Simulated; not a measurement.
Reactions of CH4GeO2S, SMILES `OC(=S)[O][GeH3]`.

Gas-phase electronic energies from the program, PBE0-D4/def2-TZVP geometries. CCSD(T)/CBS adds triple-zeta CCSD(T) − MP2 to the extrapolated MP2 energy (def2 sets, frozen cores). This one scheme is used for every species. DFT in def2-TZVPP. def2 core potentials past Kr. For Ge, Te outer-core shells are correlated without core-valence functions, which leaves a few kJ/mol of doubt a bond. Scalar relativity is left out up to krypton. Each species was taken in one conformer, which may not be the lowest.

```csv
reaction,HF/CBS(def2) (kJ/mol),r2SCAN-D4 (kJ/mol),CCSD(T)/CBS(def2) (kJ/mol)
`OC(=S)[O][GeH3]` + `FC1O[SiH2]1` → `F[C@H]1O[Si@H]1[GeH3]` + `OC(O)=S`,36,5,11
`OC(=S)[O][GeH3]` + `NB(O)Cl` → `NB(Cl)[O][GeH3]` + `OC(O)=S`,14,16,16
`OC(=S)[O][GeH3]` + `O[SiH2]O` → `O[SiH2][O][GeH3]` + `OC(O)=S`,-8,-3,-2
`OC(=S)[O][GeH3]` + `F[SiH]1CO1` → `F[Si]1([GeH3])CO1` + `OC(O)=S`,39,9,15
`OC(=S)[O][GeH3]` + `NB(O)F` → `OB(F)[NH][GeH3]` + `OC(O)=S`,25,21,18
`OC(=S)[O][GeH3]` + H₂Te → `OC(=S)[TeH]` + `[OH][GeH3]`,84,50,40
`OC(=S)[O][GeH3]` + `N[SiH](O)O` → `O[SiH](O)[NH][GeH3]` + `OC(O)=S`,28,24,22
`OC(=S)[O][GeH3]` + `O[SiH3]` → `OC(=S)O[SiH3]` + `[OH][GeH3]`,10,3,4
```

Largest T1 diagnostic: 0.016, for `OC(=S)[TeH]`.

Wall times of runs on species here: PBE0-D4/def2-TZVP vibrational analysis (14 runs), 1.5 s to 3 min each. They ran on 2 to 4 threads of various AMD EPYC, Arm Neoverse and Intel Xeon processors (where recorded). Some shared hosts; development build.
